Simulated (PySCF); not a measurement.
# [La(Cp)]2+ at several levels of theory

Computed with PySCF 2.14.0 (density fitting, no spin-orbit coupling) at the geometry relaxed with PBE0:

```xyz
11
[La(Cp)]2+ (singlet)
La    0.0000    0.0000   -0.7439
C     1.2093    0.0000    1.6215
C     0.3737    1.1501    1.6215
C    -0.9783    0.7108    1.6215
C    -0.9783   -0.7108    1.6215
C     0.3737   -1.1501    1.6215
H     2.3027    0.0000    1.6794
H     0.7116    2.1900    1.6794
H    -1.8629    1.3535    1.6794
H    -1.8630   -1.3535    1.6794
H     0.7116   -2.1900    1.6794
```

| level | basis | state | HOMO (eV) | gap (eV) | charge on La1 (e) | population of f-type functions on La1 (core shells left out) | dipole about the centre of mass (D) | largest force component (eV/Å) |
| --- | --- | --- | --- | --- | --- | --- | --- | --- |
| PBE0 | La def2-SVP with ECP46, C def2-SVP, H def2-SVP | singlet | -16.69 | 4.65 | 1.58 | 0.08 | 3.88 | 0.01 |
| BP86 | the same | singlet | -15.84 | 2.88 | 1.52 | 0.08 | 3.47 | 0.38 |

Charges are Mulliken's, which hang on the basis. The relaxation used the grid (50, 194), these runs (75, 302) or, all-electron (x2c bases, spin-free X2C Hamiltonian), (99, 590).

Question: What does PBE with La def2-SVP with ECP46, C def2-SVP, H def2-SVP give here?

Answer: state singlet, HOMO (eV) -15.78, gap (eV) 2.83, charge on La1 (e) 1.51, population of f-type functions on La1 (core shells left out) 0.08, dipole about the centre of mass (D) 3.45, largest force component (eV/Å) 0.29. Time: 17 s on 2 threads of Intel(R) Xeon(R) Platinum 8259CL CPU @ 2.50GHz (Skylake/Cascade Lake), on a shared host, from an already converged density.

In the first row's basis the gap widens with exact exchange: 2.8 to 2.9 eV for PBE, BP86 (none); 4.7 eV for PBE0 (a fixed share).
